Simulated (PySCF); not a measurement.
**A ladder of Hamiltonians for Fl¹⁰⁸⁺ (flerovium, charge +108)**

Occupied: 1s1/2, 2s1/2, 2p1/2. Hartree-Fock calculated with PySCF 2.14 in an uncontracted even-tempered set (17 s from 44 bohr⁻², ratio 2.3; 16 p from 52 bohr⁻², ratio 2.3), Gaussian nucleus throughout. NR is non-relativistic, sf-X2C the spin-free one-electron X2C Hamiltonian, X2C adds the bare one-electron spin-orbit term, X2C-SNSO screens it by Boettger's factors, DC is four-component Dirac-Coulomb, and the Gaunt and Breit terms are added at first order (total energies over the DC spinors, levels after relaxing the spinors in that mean field). QED terms are absent. Levels marked empty are virtual spinors of this ion.

| level (eV) | X2C | X2C-SNSO |
| --- | --- | --- |
| 1s1/2 | -217682.8 | -217699.9 |
| 2s1/2 | -55902.1 | -55907.0 |
| 2p1/2 | -55687.2 | -55395.3 |
| 2p3/2 (empty) | -42188.1 | -42232.1 |
| 3s1/2 (empty) | -22714.4 | -22715.4 |

Task: Where do the four-component calculations put these levels?

Result: 1s1/2: DC -218104.9, DC+Gaunt -217136.9, DC+Breit -217165.5; 2s1/2: DC -55985.7, DC+Gaunt -55863.7, DC+Breit -55875.1; 2p1/2: DC -55530.4, DC+Gaunt -55285.9, DC+Breit -55303.6; 2p3/2 (empty): DC -42250.9, DC+Gaunt -42169.8, DC+Breit -42188.9; 3s1/2 (empty): DC -22735.8, DC+Gaunt -22703.2, DC+Breit -22708.0 (eV).

| Hamiltonian | E (hartree) | E − E(DC) (hartree) | CPU seconds |
| --- | --- | --- | --- |
| X2C | -24792.2953 | 12.8159 | 0.3 |
| X2C-SNSO | -24770.6046 | 34.5067 | 0.29 |
| DC | -24805.1113 | 0.0000 | 13 |
| DC+Gaunt | -24754.9862 | 50.1251 | 22 |
| DC+Breit | -24757.1671 | 47.9442 | 61 |

Weight of the small component: 1s1/2 0.216, 2s1/2 0.0554, 2p1/2 0.0559, 2p3/2 0.0424, 3s1/2 0.0223.

The whole ladder took 100 s of wall time on 1 thread of Neoverse-V2 (shared host), launched as `OMP_NUM_THREADS=1 python relrun3.py TASK.json OUT` (a driver that calls PySCF for each Hamiltonian).
